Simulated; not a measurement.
Bonds to the group Y in adamantane-like cage (HSi)3(YSi)O6. All species are isolated molecules in the gas phase. Each species was relaxed from one start; no search for lower structures was made at this level. Strings in code marks are SMILES.

Method: PBE-D3(BJ)/def2-SVP // B3LYP-D3(BJ)/def2-SVP. All candidates: neutral, multiplicity 1.

| Property | Value |
|---|---|
| dipole moment | 1.62 D |
| LUMO | -0.21 eV |
| HOMO | -7.63 eV |

Q: Identify which member has these values.
A. adamantane-like cage (HSi)3(ethylSi)O6
B. adamantane-like cage (HSi)3(tert-butylSi)O6
C. adamantane-like cage (HSi)3(phenylSi)O6
D. adamantane-like cage (HSi)3(2,2,2-trifluoroethylSi)O6

A: D, adamantane-like cage (HSi)3(2,2,2-trifluoroethylSi)O6. The others give adamantane-like cage (HSi)3(ethylSi)O6: 1.33 D, 0.07 eV, -7.37 eV; adamantane-like cage (HSi)3(phenylSi)O6: 1.72 D, -1.85 eV, -6.60 eV; adamantane-like cage (HSi)3(tert-butylSi)O6: 1.25 D, 0.10 eV, -7.07 eV
